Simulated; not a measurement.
Reactions of `C=C[SiH](Cl)Br`.

Gas-phase electronic energies from the program, PBE0-D4/def2-TZVP geometries. CCSD(T)/CBS adds triple-zeta CCSD(T) − MP2 to the extrapolated MP2 energy (def2 sets, frozen cores). This one scheme is used for every species, atoms too. Open shells (•) are unrestricted, without spin–orbit coupling. Spin–orbit coupling would lower the free atoms: a little for C, Cl, Si; clearly for Br. Bonds to Br are less sure, by a few kJ/mol each and by 10 to 20 or more in all where they break to atoms, as the def2 sets lack core-valence functions. Scalar relativity is left out up to krypton. One conformer a species, not always the lowest.

| reaction | MP2/CBS(def2) (kcal/mol) |
| --- | --- |
| `C=C[SiH](Cl)Br` + NH₃ → `N[SiH](Cl)Br` + `C=C` | -12.4 |
| `C=C[SiH](Cl)Br` → `C=CCl` + `[SiH]Br` | 91.1 |
| `C=C[SiH](Cl)Br` + `C=C[SiH](Cl)Cl` → `C=C[SiH](Cl)/C=C\[SiH](Cl)Cl` + HBr | 25.2 |
| `C=C[SiH](Cl)Br` + H₂O → `C=C[SiH](O)Cl` + HBr | 0.9 |
| `C=C[SiH](Cl)Br` + H₂O → `O[SiH](Cl)Br` + `C=C` | -22.0 |
| `C=C[SiH](Cl)Br` → `C=CBr` + `[SiH]Cl` | 90.4 |
| `C=C[SiH](Cl)Br` + H₂ → `Cl[SiH2]Br` + `C=C` | 0.6 |
| `C=C[SiH](Cl)Br` + H₂ → `C=C[SiH2]Br` + HCl | 22.3 |
| `C=C[SiH](Cl)Br` + CH₄ → `C[SiH](Cl)Br` + `C=C` | 1.6 |
| `C=C[SiH](Cl)Br` → Br• + 2 C• + Cl• + 4 H• + Si• | 812.8 |

Q: Give the CCSD(T)/CBS values in the same order. (Best estimate.)

A: Computed: -12.6, 85.0, 24.4, -0.7, -22.5, 84.5, -1.5, 19.5, 1.0, 795.6 kcal/mol.

Largest T1 diagnostic: 0.013, for `[SiH]Cl`.

Wall-clock times of runs on species here (2 to 16 atoms): PBE0-D4/def2-TZVP relaxation (20 runs), 0.15 to 49 s each on 2 to 4 threads, plus one NVIDIA H100 GPU for one of the runs; PBE0-D4/def2-TZVP vibrational analysis (20 runs), 0.15 s to 4.5 min each on 2 to 4 threads, plus one NVIDIA H100 GPU for one of the runs. They ran on various AMD EPYC, Arm Neoverse and Intel Xeon processors (where recorded). Some hosts and some GPUs were shared, so the times are rough. The program was a development build.
